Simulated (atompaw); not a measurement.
## Pseudopotential generation for Ni (Z = 28): PAW (atompaw), LDA (PW92), scalar-relativistic.

The input file (atompaw 4.2.0.5):

```
Ni 28
LDA-PW scalarrelativistic loggrid 1500 logderivrange -10 5 376
4 4 3 0 0 0
4 0 1.5
4 1 0
3 2 8
0 0 0
c
c
v
v
c
v
v
v
2
1.35 1.20 1.15 1.20
n
n
y
1.9
n
bloechl besselshape
3 -0.5 troulliermartins
PWSCFOUT
UPFDX 0.0125d0 UPFXMIN -7.d0 UPFZMESH 28.d0
END
```

Command:

```bash
atompaw < Ni.input > Ni.log
```

The program printed (summary file):

```
[... start of the log left out ...]

 Radial integration grid is logarithmic
 r0 =   2.9784097E-04 h =   8.3395472E-03   n =      1500 rmax =   8.0000000E+01

 Scalar relativistic calculation

 SCatom converged in   2 iterations
   nz     =  28.00
   delta  =       4.541975693803E-17

 Valence Electron Orbital energies:
  n  l      occupancy      energy
   3  0      2.0000000E+00 -8.4444267E+00
   4  0      1.5000000E+00 -7.0200956E-01
   3  1      6.0000000E+00 -5.5606598E+00
   4  1      0.0000000E+00 -3.2295394E-01
   3  2      8.0000000E+00 -9.9269869E-01

 Total energy
   Total                    :    -3035.83788362086307
   Valence                  :     -423.34672379115614

 PAW parameters:
       lmax =            2
         rc =    1.3549600822060268
        irc =         1011
   rc_shape =    1.2056165681042470
    rc_vloc =    1.1563666091394360
    rc_core =    1.2056165681042470

iter nodes cp cpmin cpmax 999 1 6.9020756E+00 6.2003236E+00 1.0000000E+02
iter nodes del 999 1 -0.57203942147405995
bsolv iter cp 1000 6.3300361661670905
iter nodes cp cpmin cpmax 1000 1 6.3300362E+00 6.2003236E+00 1.0000000E+02
iter nodes del 1000 1 -1.2957027482904158
terminating projector 1000
```

The run stopped because the iteration for the Blöchl projector did not settle.

The run took about 1.9 s on one core of a shared server CPU.
